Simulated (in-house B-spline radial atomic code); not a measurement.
**Es²⁺: [Xe] 4f14 5d10 5f11 6s1 6p6 7s1 (with a hole in an inner shell)**

Level of theory: Dirac-Kohn-Sham PBE, spherical fractional occupations, Fermi nucleus of rms radius 5.85048 fm; calculated with an all-electron radial atomic-structure program (B-spline basis).

Z_r = [3n² - l(l+1)]/(2<r>); Z_e = n√(-2ε); the last column is Slater's effective charge. Values are occupation-weighted means over j. An effective charge above Z reflects the relativistic contraction of the inner shells.

| shell | electrons | ε (eV) | <r> (bohr) | Z_r | Z_e | Slater |
| --- | --- | --- | --- | --- | --- | --- |
| 1s | 2 | -138610 | 0.0122 | 122.91 | 100.93 | 98.70 |
| 2s | 2 | -26653 | 0.05032 | 119.24 | 88.52 | 94.85 |
| 2p | 6 | -22107 | 0.04774 | 104.74 | 80.62 | 94.85 |
| 3s | 2 | -6896.1 | 0.1315 | 102.66 | 67.54 | 87.75 |
| 3p | 6 | -5631.6 | 0.1363 | 91.73 | 61.03 | 87.75 |
| 3d | 10 | -4420.6 | 0.1262 | 83.20 | 54.08 | 77.85 |
| 4s | 2 | -1843.3 | 0.2839 | 84.54 | 46.56 | 71.25 |
| 4p | 6 | -1424.3 | 0.3065 | 75.05 | 40.93 | 71.25 |
| 4d | 10 | -977.41 | 0.3199 | 65.65 | 33.90 | 59.85 |
| 4f | 14 | -557.76 | 0.3106 | 57.95 | 25.61 | 48.45 |
| 5s | 2 | -436.35 | 0.5788 | 64.79 | 28.32 | 41.35 |
| 5p | 6 | -300.43 | 0.6506 | 56.11 | 23.50 | 41.35 |
| 5d | 10 | -151.19 | 0.7593 | 45.44 | 16.67 | 27.85 |
| 6s | 1 | -77.392 | 1.27 | 42.51 | 14.31 | 12.25 |
| 6p | 6 | -45.004 | 1.575 | 33.64 | 10.91 | 12.25 |
| 5f | 11 | -24.255 | 1.114 | 28.28 | 6.68 | 17.50 |
| 7s | 1 | -17.354 | 3.149 | 23.34 | 7.91 | 4.05 |

The least bound orbital is 7s1/2 at -17.35 eV, and it is also the most diffuse (<r> = 3.149 bohr). The part-filled 6s shell lies below the filled 6p shell in orbital energy.

Spin-orbit splittings of the orbital energies (j = l + 1/2 above j = l - 1/2 when positive): 2p 5549 eV, 3p 1303 eV, 3d 252.3 eV, 4p 352.1 eV, 4d 62.86 eV, 4f 17.35 eV, 5p 90.23 eV, 5d 13.38 eV, 6p 14.49 eV, 5f 1.862 eV.

For the 1s electron the small component carries 15.1 % of the norm, the zero-frequency Breit interaction raises the level by 663.5 eV, self-energy by 475.9 eV, and vacuum polarisation lowers it by 133.1 eV.

The density falls to 0.001 bohr⁻³ at 4.16 bohr; Σ<r²> = 60.448 bohr² gives, by the non-relativistic formula and without the paramagnetism of open shells, a Langevin diamagnetic susceptibility of -47.87×10⁻⁶ cm³/mol.

The calculation behind this took 1.4 s of wall time on one thread (processor not recorded).
